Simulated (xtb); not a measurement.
Species: CHNO, SMILES `N#CO` (charge 0, multiplicity 1).

Q: Give a relaxed geometry from xtb with GFN2-xTB.

A: One answer among several that fit: the end point of this relaxation (other conformers can exist; outside a Z-matrix the atoms follow the SMILES, hydrogens last).
Bonded distances (Å): N1–C2 1.142, C2–O3 1.276, O3–H4 0.965. Bond angles (°): N1–C2–O3 177.2, C2–O3–H4 113.3.
